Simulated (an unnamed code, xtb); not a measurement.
## Relative energy of two structures of CH2GeSn

Structure X is a singlet given by its coordinates and structure Y is a triplet given by its coordinates. Both are isolated molecules in the gas phase, relaxed with B3LYP-D3(BJ)/def2-SVP.

X (Å):

```json
{"atom": "C", "x (Å)": "-2.1766", "y (Å)": "1.5247", "z (Å)": "-1.1601"}
{"atom": "Ge", "x (Å)": "-1.1113", "y (Å)": "0.7240", "z (Å)": "0.2411"}
{"atom": "Sn", "x (Å)": "-1.0444", "y (Å)": "-0.3062", "z (Å)": "-2.1764"}
{"atom": "H", "x (Å)": "-2.9532", "y (Å)": "2.2342", "z (Å)": "-0.8368"}
{"atom": "H", "x (Å)": "-2.2416", "y (Å)": "1.5728", "z (Å)": "-2.2824"}
```

Close contacts (Å): C1–Ge2 1.93, C1–Sn3 2.38, Ge2–Sn3 2.63, C1–H4 1.10, C1–H5 1.13, Sn3–H5 2.23.

Y (Å):

```yaml
atoms:
  - { symbol: C, position_ang: [-2.1102, 1.5469, -1.2516] }
  - { symbol: Ge, position_ang: [-0.8778, 0.9670, 0.1213] }
  - { symbol: Sn, position_ang: [-1.5441, -0.6458, -2.0273] }
  - { symbol: H, position_ang: [-3.1918, 1.5930, -1.0522] }
  - { symbol: H, position_ang: [-1.8031, 2.2884, -2.0049] }
```

Close contacts (Å): C1–Ge2 1.93, C1–Sn3 2.39, Ge2–Sn3 2.77, C1–H4 1.10, C1–H5 1.10.

Which of the two would you expect CCSD(T)/def2-TZVPP electronic energies to favour?

Structure X; the calculation gives E(Y) − E(X) = +0.118 eV.

How the difference moves with the method:

| level | geometry | E(Y) − E(X) (eV) | departure from the last row (eV) | job, with rough time for the two |
| --- | --- | --- | --- | --- |
| B3LYP-D3(BJ)/def2-SVP | B3LYP-D3(BJ)/def2-SVP | −0.030 | −0.148 | optimisation, 100 s |
| HF/def2-TZVPP | B3LYP-D3(BJ)/def2-SVP | −0.569 | −0.687 | part of the CCSD(T) run |
| MP2/def2-TZVPP | B3LYP-D3(BJ)/def2-SVP | +0.231 | +0.113 | part of the CCSD(T) run |
| CCSD(T)/def2-TZVPP | B3LYP-D3(BJ)/def2-SVP | +0.118 |  | single point, 4.1 min |

B3LYP-D3(BJ)/def2-SVP, HF/def2-TZVPP put the two in the other order. The largest departure from CCSD(T)/def2-TZVPP is that of HF/def2-TZVPP, 0.687 eV. Levels run at GFN2-xTB geometries aren't shown.

With harmonic frequencies from B3LYP-D3(BJ)/def2-SVP (ideal gas, rigid rotor, one conformer each, 298.15 K, 1 atm): on the last row, ΔE + ΔZPE = +0.153, ΔH = +0.142, ΔG = +0.142 eV.

Open shells are spin-unrestricted. The correlated steps freeze 14 core orbitals; the filled d shell of Ge and Sn is correlated, in a basis made for valence electrons. Atoms past krypton carry core potentials in the def2 sets and no spin–orbit term is included. ΔG holds the spin degeneracy. Mirror images aren't counted in ΔG. Programs: unnamed code; the last row on 2 threads of Intel(R) Xeon(R) Platinum 8259CL CPU @ 2.50GHz (Skylake/Cascade Lake) on a shared host.
